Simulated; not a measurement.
**Input wanted**

CH2NOSn+: 6 atoms, total charge +1, spin state singlet. As SMILES of the parent species, `O=C=[N][SnH2]`. The shape was relaxed beforehand at PBE0/def2-SVP. This is one conformer, not always the lowest.

```xyz
6

O     1.6565   -2.0474    1.3318
C     1.0560   -1.2682    0.7354
N     0.4381   -0.4510    0.0764
Sn   -0.7607    0.9175   -0.5727
H    -0.5286    1.2537   -2.2072
H    -1.8192    1.5314    0.5899
```

Settings wanted:

```json
{
 "basis set": "def2-SVP",
 "core potential": "def2-SVP",
 "integral approximation": "automatic",
 "task": "energy",
 "method": "DFT",
 "functional": "B3LYP",
 "reference": "RKS",
 "accuracy": "medium"
}
```

Question: Write the input and the command.

Answer: This one ran through:

job.yaml:
```yaml
crystal:
  periodic: [false, false, false]
  atoms:
    - {symbol: O, position_ang: [1.656542, -2.047355, 1.331812]}
    - {symbol: C, position_ang: [1.055982, -1.268179, 0.735445]}
    - {symbol: "N", position_ang: [0.438058, -0.451033, 0.076420]}
    - {symbol: Sn, position_ang: [-0.760685, 0.917532, -0.572713]}
    - {symbol: H, position_ang: [-0.528604, 1.253747, -2.207201]}
    - {symbol: H, position_ang: [-1.819193, 1.531388, 0.589937]}
basis:
  gaussian: {orbitals: def2-SVP}
total_charge: 1
hamiltonian: {xc: {name: B3LYP}}
```

```bash
$ dft run job.yaml --threads 1 --pin off --max-ram 3480MiB --events-out events.jsonl --progress --plain --runs-dir runs
```

Calculated total energy: -383.21296 Eh.

Run time: the run behind this (6 atoms in its input) needed 2.3 s on one thread of Arm Neoverse V1. The host was shared, so the time is rough. The program was a development build.
